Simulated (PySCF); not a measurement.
## Ionisation energy of U⁶¹⁺ by level of theory

U⁶¹⁺ [Ar] 3d10 4s2 4p1 (2P) → U⁶²⁺ [Ar] 3d10 4s2 (1S), as a difference of total energies. All numbers are calculated (PySCF 2.14, scalar relativity by spin-free X2C-1e, in an uncontracted even-tempered set (18 s from 9.2 bohr⁻², ratio 2.5; 14 p from 12 bohr⁻², ratio 2.5; 7 d from 21 bohr⁻², ratio 2.5; 4 f from 56 bohr⁻², ratio 2.7; 4 g from 84 bohr⁻², ratio 2.7)). Correlated levels: outer shells: [Ne] frozen; virtual orbitals above 40 to 60 times the deepest correlated orbital energy dropped. The calculations carry no spin-orbit coupling.

```json
{"method": "UHF", "ionisation energy (eV)": "4071.4"}
{"method": "LDA", "ionisation energy (eV)": "4074.9"}
{"method": "PBE", "ionisation energy (eV)": "4074.3"}
{"method": "PBE0", "ionisation energy (eV)": "4073.9"}
{"method": "r2SCAN", "ionisation energy (eV)": "4073.7"}
{"method": "B3LYP", "ionisation energy (eV)": "4074.9"}
{"method": "BP86", "ionisation energy (eV)": "4074.6"}
{"method": "MP2 (outer shells)", "ionisation energy (eV)": "4072.6"}
{"method": "SCS-MP2 (outer shells)", "ionisation energy (eV)": "4072.5"}
```

A first-order spin-orbit estimate (lowest level to lowest level, LS coupling) adds 184.6 eV.

Breit and QED terms and the two-electron picture change are absent.

First order in ζ underestimates the shift of j = l − 1/2 levels at high Z.

For comparison: 4299 ± 12 eV (theoretical estimate listed by NIST; NIST Atomic Spectra Database, ionization energies).
